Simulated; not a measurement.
Results of a calculation; reference values are marked as such.
Species: Ni6+. Configuration: [Ar] 3d4. Code: a radial shooting solver on a logarithmic mesh with Libxc functionals. Model: non-relativistic Kohn-Sham, PBE, spin-unpolarised, spherical densities, point nucleus.

Unscreened Slater integrals over Kohn-Sham orbitals (hartree).

| integral | value |
|---|---|
| F0(3d,3d) | 1.2080 |
| F2(3d,3d) | 0.58710 |
| F4(3d,3d) | 0.37127 |
| F0(3d,3p) | 1.2133 |
| F2(3d,3p) | 0.59023 |
| G1(3d,3p) | 0.71360 |
| G3(3d,3p) | 0.44497 |
| F0(3d,3s) | 1.2241 |
| G2(3d,3s) | 0.54633 |
| F0(3d,2p) | 1.6204 |
| F2(3d,2p) | 0.35709 |
| G1(3d,2p) | 0.28068 |
| G3(3d,2p) | 0.15987 |
| F0(3p,3p) | 1.2300 |
| F2(3p,3p) | 0.62120 |
| F0(3p,3s) | 1.2401 |
| G1(3p,3s) | 0.82361 |
| F0(3p,2p) | 1.6588 |
| F2(3p,2p) | 0.34642 |
| G0(3p,2p) | 0.13510 |
| G2(3p,2p) | 0.14284 |
| F0(3s,3s) | 1.2517 |
| F0(3s,2p) | 1.6596 |
| G1(3s,2p) | 0.14152 |
| F0(2p,2p) | 4.2157 |
| F2(2p,2p) | 1.9918 |

Derived for the open shells (J is the average intra-shell exchange parameter used in DFT+U). 3d: Racah B = F2/49 - 5 F4/441 = 0.007772 hartree, C = 35 F4/441 = 0.02947 hartree, C/B = 3.79, F4/F2 = 0.632, J = (F2 + F4)/14 = 0.06846 hartree.

The run behind this took 0.09 s (wall time) on one thread (processor not recorded).
